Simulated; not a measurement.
`C=N[SiH](N)F` + `CCl` → `C=N[SiH](F)CCl` + NH₃  (formal exchange of groups at the Si–N bond)

Calculated with an electronic-structure code (gas phase, PBE0-D4/def2-TZVP geometries, no zero-point term in ΔE). CCSD(T)/CBS adds triple-zeta CCSD(T) − MP2 to the extrapolated MP2 energy (def2 sets, frozen cores). This one scheme is used for every species. Functionals use def2-TZVPP. B3LYP here is the variant with VWN-RPA as its local correlation; programs differ in this. Each species was taken in one conformer, which may not be the lowest.

`C=N[SiH](N)F`:

```xyz
10

C    -1.119    1.440   -0.793
N    -0.516    0.968    0.206
Si   -0.078   -0.695    0.388
N     1.577   -0.721    0.728
F    -0.448   -1.523   -0.939
H    -1.374    2.506   -0.830
H    -1.423    0.847   -1.668
H    -0.879   -1.331    1.453
H     2.093   -1.560    0.922
H     2.168    0.069    0.534
```

`CCl`:

```xyz
5

C    -0.026   -0.128   -0.066
Cl    0.290    1.422    0.735
H    -0.015    0.028   -1.142
H    -1.000   -0.491    0.252
H     0.751   -0.832    0.221
```

`C=N[SiH](F)CCl`:

```xyz
11

C     1.223   -1.522   -1.152
N     1.040   -0.807   -0.133
Si   -0.449   -0.261    0.533
F    -1.712   -0.737   -0.327
C    -0.400    1.606    0.524
Cl   -1.856    2.246    1.333
H     0.411   -1.920   -1.777
H     2.239   -1.786   -1.466
H    -0.589   -0.804    1.898
H     0.474    1.979    1.059
H    -0.379    2.005   -0.491
```

NH₃:

Cartesian coordinates in Å:
```
N 0.056 0.162 0.224
H 0.705 0.333 -0.535
H 0.114 -0.824 0.448
H -0.875 0.330 -0.137
```

| level | ΔE (kJ/mol) | difference from CCSD(T)/CBS |
| --- | --- | --- |
| PBE-D4 | 64.2 | -7.4 |
| r2SCAN-D4 | 71.8 | 0.2 |
| PBE0-D4 | 69.0 | -2.6 |
| B3LYP-D4 | 72.3 | 0.7 |
| ωB97X-V | 73.1 | 1.5 |
| ωB97M-V | 72.7 | 1.1 |
| B2PLYP | 76.0 | 4.4 |
| PBE | 67.0 | -4.6 |
| r2SCAN | 72.7 | 1.1 |
| PBE0 | 71.6 | 0.0 |
| B3LYP | 76.7 | 5.1 |
| HF/def2-TZVPP | 87.4 | 15.8 |
| MP2/def2-TZVPP | 72.9 | 1.3 |
| SCS-MP2/def2-TZVPP | 74.7 | 3.1 |
| CCSD/def2-TZVPP | 74.1 | 2.5 |
| CCSD(T)/def2-TZVPP | 71.5 | -0.1 |
| HF/def2-QZVPP | 88.1 | 16.5 |
| MP2/def2-QZVPP | 73.3 | 1.7 |
| SCS-MP2/def2-QZVPP | 75.2 | 3.6 |
| HF/CBS(def2) | 88.2 | 16.6 |
| MP2/CBS(def2) | 73.1 | 1.5 |
| CCSD/CBS(def2) | 74.2 | 2.6 |
| CCSD(T)/CBS | 71.6 | 0 |

Largest T1 diagnostic among the species: 0.012.

From PBE to PBE0 (25 % exact exchange), in def2-TZVPP and without D4, ΔE moves by +4.6 kJ/mol. In def2-TZVPP, CCSD(T) changes the Hartree–Fock value by −15.9 kJ/mol (the triples alone add −2.6 kJ/mol) and MP2 changes it by −14.4 kJ/mol. The D4 term adds −4.3 kJ/mol with B3LYP and −2.6 kJ/mol with PBE0; it sums over pairs of atoms, weighted by their polarisabilities, and B3LYP, whose exchange is more repulsive, gets the larger term.

CCSD(T)/CBS has its own doubt, a few kJ/mol and more with outer-core shells, so smaller differences from it don't rank the levels.

Wall-clock times of runs on species here (4 to 11 atoms): PBE-D4/def2-TZVPP single point (4 runs), 1.1 to 2.7 s each on 2 to 4 threads; B3LYP-D4/def2-TZVPP single point (4 runs), 0.83 to 6 s each on 2 to 4 threads; B97M-V/def2-TZVPP single point (3 runs), 1.2 to 7 s each on 2 to 4 threads; PBE0-D4/def2-TZVP vibrational analysis (3 runs), 7.5 s to 2.1 min each on 2 to 4 threads; MP2/def2-QZVPP single point (2 runs), 20 to 26 s each on 4 threads; CCSD(T)/def2-TZVPP single point (4 runs), 1.6 s to 4.7 min each on 2 to 4 threads. They ran on various AMD EPYC and Arm Neoverse processors (where recorded). Some hosts were shared, so the times are rough. The program was a development build.
